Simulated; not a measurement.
All-electron atom: neutral astatine in [Xe] 4f13 5d10 6s2 6p6 (not the ground configuration). Method: Dirac Kohn-Sham, PBE, spin-unpolarised, spherical densities, point nucleus; open shells fill j = l - 1/2 first; computed with a radial shooting solver on a logarithmic mesh with Libxc functionals.

Spin-orbit splittings of the eigenvalues, e(l+1/2) - e(l-1/2), with zeta = 2 splitting/(2l+1) and mean radii in bohr:

shell  occ.  splitting (eV)  zeta (eV)  <r> j=l-1/2  <r> j=l+1/2
2p        6            2600       1734      0.05196      0.06126
3p        6           586.2      390.8       0.1559       0.1728
3d       10           123.2      49.27       0.1498       0.1549
4p        6           147.6      98.38       0.3622       0.3968
4d       10           27.64      11.06       0.3978       0.4086
4f       13           6.664      1.904       0.4092       0.4149
5p        6           31.13      20.76       0.8220       0.9042
5d       10           4.264      1.706        1.066        1.100
6p        6           3.409      2.273        2.256        2.608

Time and hardware: the run behind this needed 0.16 s of wall time on one thread (processor not recorded).
